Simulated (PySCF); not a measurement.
Match the calculated data to a structure.

All candidates are C6H14OSi.

* 1H NMR: chemical shifts (computed TMS as zero) by class: 4.27 (1 H), 4.19 (1 H), 3.59 (1 H), 3.40 (3 H), 2.72 (1 H), 2.52 (1 H), 1.61 (1 H), 1.12 (1 H), 0.91 (1 H), 0.79 (1 H), 0.50 (1 H), 0.19 (1 H) ppm [GIAO KT2/pcSseg-1]
* Polarisability: 102.4 au [CAM-B3LYP/def2-SVPD]
* XPS: Si2p3/2 106.1, C1s 289.8, C1s 289.9, C1s 290.2, C1s 290.4, C1s 291.8, C1s 292.1, O1s 538.2, Si1s 1845.9 eV [ΔSCF SCAN, pcX-2 on the ionised atom, pcseg-1 elsewhere, spin-free X2C, 2p3/2 from a spin–orbit splitting computed afterwards within the 2p shell]
* UV, strongest line: among the 10 lowest singlet transitions: S7 at 8.24 eV (150 nm, f = 0.085) [TDDFT CAM-B3LYP/def2-SVPD]
* 13C NMR: chemical shifts (computed TMS as zero) by class: 83.1 (1 C), 60.3 (1 C), 46.5 (1 C), 36.0 (1 C), 11.9 (1 C), 10.0 (1 C) ppm [GIAO KT2/pcSseg-1]
* Valence photoelectron: vertical ionisation energy: 9.69 eV [ΔSCF CAM-B3LYP/def2-SVPD]
* Dipole: 1.23 D [CAM-B3LYP/def2-SVPD]
* UV, first state: lowest singlet excitation: 7.18 eV (173 nm, f = 0.031) [TDDFT CAM-B3LYP/def2-SVPD]
* Triplet: lowest triplet excitation (Tamm–Dancoff): 7.00 eV [TDA CAM-B3LYP/def2-SVPD]
* Rotational structure: rotational constants A, B, C: 4.549, 0.798, 0.712 GHz [PBE0-D3(BJ)/def2-SVP]

The electronic properties come from PySCF, for the isolated species, density fitting. Levels stand in brackets. Geometry: PBE0-D3(BJ)/def2-SVP, one conformer, isolated molecule. NMR classes are plain means over equivalent atoms (diastereotopic ones count apart unless rotation or inversion swaps them), as if these changed places fast.

**Question.** Which candidate is it?
A. `CO[C@@H]1CC[C@@H](C)[SiH2]1`
B. `CC(=O)[SiH2]C(C)(C)C`
C. `COC[C@H]1CC[SiH2]C1`

**Answer.** C. It is `COC[C@H]1CC[SiH2]C1`. Numbering: `[CH3:1][O:2][CH2:3][C@H:4]1[CH2:5][CH2:6][SiH2:7][CH2:8]1`. Its formula, C6H14OSi, gives 1 degree of unsaturation: 1 ring and 0 π bonds in the structure found. 6 carbons fall into 6 classes; from least to most shielded: chain sp3 carbon bound to oxygen [C3] (83.1 ppm), methoxy carbon [C1] (60.3 ppm), sp3 CH carbon [C4] (46.5 ppm), ring CH2 carbon [C5] (36.0 ppm), ring sp3 carbon bound to silicon [C8] (11.9 ppm), ring sp3 carbon bound to silicon [C6] (10.0 ppm). Hydrogen classes from least to most shielded: 1 H on an SiH2 silicon, Si7 (4.27 ppm), 1 H on an SiH2 silicon, Si7 (4.19 ppm), 1 H on an sp3 carbon bound to oxygen, C3 (3.59 ppm), 3 H on a methoxy carbon, C1 (3.40 ppm, a mean of values up to 0.6 ppm apart in this geometry), 1 H on an sp3 carbon bound to oxygen, C3 (2.72 ppm), 1 H on a ring CH2 carbon, C5 (2.52 ppm), 1 H on an sp3 CH carbon, C4 (1.61 ppm), 1 H on an sp3 carbon bound to silicon, C6 (1.12 ppm), 1 H on an sp3 carbon bound to silicon, C8 (0.91 ppm), 1 H on an sp3 carbon bound to silicon, C6 (0.79 ppm), 1 H on a ring CH2 carbon, C5 (0.50 ppm), 1 H on an sp3 carbon bound to silicon, C8 (0.19 ppm). The core levels belong to: Si2p3/2 106.1 eV, SiH2 silicon [Si7]; C1s 289.8 eV, sp3 carbon bound to silicon [C6]; C1s 289.9 eV, sp3 carbon bound to silicon [C8]; C1s 290.2 eV, ring CH2 carbon [C5]; C1s 290.4 eV, sp3 CH carbon [C4]; C1s 291.8 eV, sp3 carbon bound to oxygen [C3]; C1s 292.1 eV, methoxy carbon [C1]; O1s 538.2 eV, ether oxygen [O2]; Si1s 1845.9 eV, SiH2 silicon [Si7]. The first electron is taken from the HOMO, whose largest Löwdin shares are 0.54 on the ether oxygen, 0.10 on the sp3 carbon bound to oxygen, 0.09 on the methoxy carbon and 0.05 on a methylene hydrogen. The optimised geometry has point group C1 and is an asymmetric top.

The others, at the same levels:
- `CO[C@@H]1CC[C@@H](C)[SiH2]1` fails: its computed 13C shifts are 78.5 (1 C), 60.5 (1 C), 37.2 (1 C), 36.1 (1 C), 23.0 (1 C), 19.2 (1 C) ppm, 1H shifts are 4.10 (1 H), 3.85 (1 H), 3.58 (1 H), 3.34 (3 H), 2.59 (1 H), 2.05 (1 H), 1.25 (1 H), 1.23 (1 H), 1.18 (3 H), 0.92 (1 H) ppm and lowest singlet excitation is 6.98 eV (178 nm, f = 0.006) (against 7.18 eV).
- `CC(=O)[SiH2]C(C)(C)C` fails: its computed lowest singlet excitation is 3.53 eV (351 nm, f = 0.001) (against 7.18 eV), vertical ionisation energy is 8.89 eV (against 9.69 eV) and lowest triplet excitation (Tamm–Dancoff) is 2.89 eV (against 7.00 eV).

Each candidate is one conformer, not necessarily the lowest. Dipoles, sizes and rotational constants follow the conformer. The torsions of the flexible species, by atom-mapped SMILES:
- `[CH3:1][C:2](=[O:3])[SiH2:4][C:5]([CH3:6])([CH3:7])[CH3:8]`: C1–C2–Si4–C5 176°, C2–Si4–C5–C6 180°

The conformers of `COC[C@H]1CC[SiH2]C1` and `CO[C@@H]1CC[C@@H](C)[SiH2]1` aren't listed.

Time and hardware: 7 timed runs behind this (inputs of 22 atoms) needed 58 s to 20 min of wall time each (median 7 min), on one thread of Arm Neoverse N1 (where recorded). Among them: KT2/pcSseg-1 NMR shielding (2 runs), 58 to 99 s each; PBE0-D3(BJ)/def2-SVP geometry optimisation, 3.2 min; TDDFT CAM-B3LYP/def2-SVPD (3 runs), 7 to 20 min each. Each time covers all that its run computed. Some hosts were shared with other jobs, which can slow a run.
